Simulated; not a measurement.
Mc I, 115 electrons, occupied as [Rn] 5f14 6d10 7p3 6f2 (a chosen configuration; the ground configuration is not known).

Method: Dirac Kohn-Sham, BLYP, spin-unpolarised, spherical densities, point nucleus; open shells are shared between the two j in proportion to 2j + 1; computed with a radial shooting solver on a logarithmic mesh with Libxc functionals.

Energy parts (eV):
total: -1393860.71
kinetic: 2131775.38
electron-nucleus: -3993353.60
Hartree: 488117.67
exchange-correlation: -20400.16

Orbitals (lengths in bohr, moments of r in powers of bohr):
[
 {"orbital": "1s1/2", "occ.": "2", "eigenvalue (eV)": "-208231.0", "<r>": "0.009182", "<r^2>": "0.0001248", "<1/r>": "209.4"},
 {"orbital": "2s1/2", "occ.": "2", "eigenvalue (eV)": "-42935.14", "<r>": "0.03775", "<r^2>": "0.001769", "<1/r>": "56.60"},
 {"orbital": "2p1/2", "occ.": "2", "eigenvalue (eV)": "-41572.86", "<r>": "0.02917", "<r^2>": "0.001134", "<1/r>": "56.01"},
 {"orbital": "2p3/2", "occ.": "4", "eigenvalue (eV)": "-28810.41", "<r>": "0.04325", "<r^2>": "0.002289", "<1/r>": "29.68"},
 {"orbital": "3s1/2", "occ.": "2", "eigenvalue (eV)": "-11577.56", "<r>": "0.1009", "<r^2>": "0.01185", "<1/r>": "19.40"},
 {"orbital": "3p1/2", "occ.": "2", "eigenvalue (eV)": "-10986.09", "<r>": "0.09337", "<r^2>": "0.01037", "<1/r>": "19.15"},
 {"orbital": "3p3/2", "occ.": "4", "eigenvalue (eV)": "-7881.408", "<r>": "0.1185", "<r^2>": "0.01639", "<1/r>": "12.14"},
 {"orbital": "3d3/2", "occ.": "4", "eigenvalue (eV)": "-7083.740", "<r>": "0.1008", "<r^2>": "0.01195", "<1/r>": "12.04"},
 {"orbital": "3d5/2", "occ.": "6", "eigenvalue (eV)": "-6578.297", "<r>": "0.1075", "<r^2>": "0.01345", "<1/r>": "11.09"},
 {"orbital": "4s1/2", "occ.": "2", "eigenvalue (eV)": "-3364.596", "<r>": "0.2169", "<r^2>": "0.05339", "<1/r>": "8.135"},
 {"orbital": "4p1/2", "occ.": "2", "eigenvalue (eV)": "-3087.724", "<r>": "0.2129", "<r^2>": "0.05193", "<1/r>": "7.964"},
 {"orbital": "4p3/2", "occ.": "4", "eigenvalue (eV)": "-2195.064", "<r>": "0.2584", "<r^2>": "0.07598", "<1/r>": "5.595"},
 {"orbital": "4d3/2", "occ.": "4", "eigenvalue (eV)": "-1804.708", "<r>": "0.2495", "<r^2>": "0.07174", "<1/r>": "5.427"},
 {"orbital": "4d5/2", "occ.": "6", "eigenvalue (eV)": "-1666.693", "<r>": "0.2612", "<r^2>": "0.07840", "<1/r>": "5.088"},
 {"orbital": "4f5/2", "occ.": "6", "eigenvalue (eV)": "-1155.462", "<r>": "0.2402", "<r^2>": "0.06648", "<1/r>": "4.879"},
 {"orbital": "4f7/2", "occ.": "8", "eigenvalue (eV)": "-1114.500", "<r>": "0.2456", "<r^2>": "0.06937", "<1/r>": "4.754"},
 {"orbital": "5s1/2", "occ.": "2", "eigenvalue (eV)": "-910.6154", "<r>": "0.4274", "<r^2>": "0.2047", "<1/r>": "3.736"},
 {"orbital": "5p1/2", "occ.": "2", "eigenvalue (eV)": "-788.3075", "<r>": "0.4346", "<r^2>": "0.2125", "<1/r>": "3.599"},
 {"orbital": "5p3/2", "occ.": "4", "eigenvalue (eV)": "-527.5571", "<r>": "0.5225", "<r^2>": "0.3064", "<1/r>": "2.686"},
 {"orbital": "5d3/2", "occ.": "4", "eigenvalue (eV)": "-361.2580", "<r>": "0.5490", "<r^2>": "0.3415", "<1/r>": "2.486"},
 {"orbital": "5d5/2", "occ.": "6", "eigenvalue (eV)": "-325.5179", "<r>": "0.5742", "<r^2>": "0.3732", "<1/r>": "2.346"},
 {"orbital": "6s1/2", "occ.": "2", "eigenvalue (eV)": "-190.6653", "<r>": "0.8590", "<r^2>": "0.8215", "<1/r>": "1.677"},
 {"orbital": "6p1/2", "occ.": "2", "eigenvalue (eV)": "-145.6349", "<r>": "0.9126", "<r^2>": "0.9306", "<1/r>": "1.554"},
 {"orbital": "5f5/2", "occ.": "6", "eigenvalue (eV)": "-127.6313", "<r>": "0.6504", "<r^2>": "0.4895", "<1/r>": "1.996"},
 {"orbital": "5f7/2", "occ.": "8", "eigenvalue (eV)": "-119.7020", "<r>": "0.6657", "<r^2>": "0.5128", "<1/r>": "1.944"},
 {"orbital": "6p3/2", "occ.": "4", "eigenvalue (eV)": "-87.3802", "<r>": "1.133", "<r^2>": "1.435", "<1/r>": "1.167"},
 {"orbital": "6d3/2", "occ.": "4", "eigenvalue (eV)": "-37.0800", "<r>": "1.394", "<r^2>": "2.204", "<1/r>": "0.9329"},
 {"orbital": "6d5/2", "occ.": "6", "eigenvalue (eV)": "-31.9481", "<r>": "1.483", "<r^2>": "2.499", "<1/r>": "0.8703"},
 {"orbital": "7p1/2", "occ.": "1", "eigenvalue (eV)": "-18.8673", "<r>": "2.270", "<r^2>": "5.781", "<1/r>": "0.5695"},
 {"orbital": "7p3/2", "occ.": "2", "eigenvalue (eV)": "-11.3219", "<r>": "2.937", "<r^2>": "9.683", "<1/r>": "0.4264"},
 {"orbital": "6f5/2", "occ.": "0.857143", "eigenvalue (eV)": "-0.3646", "<r>": "9.419", "<r^2>": "111.5", "<1/r>": "0.1459"},
 {"orbital": "6f7/2", "occ.": "1.14286", "eigenvalue (eV)": "-0.3513", "<r>": "9.691", "<r^2>": "117.3", "<1/r>": "0.1401"}
]

The highest occupied level is 6f7/2 at -0.351 eV. Summed over all electrons, <r^2> = 303.0 bohr^2, which gives a Langevin (diamagnetic) susceptibility term of -240 x 10^-6 cm^3/mol.

The calculation behind this needed 0.37 s of wall time on one thread of Arm Neoverse N1. The host was shared with other jobs, which can slow a run.
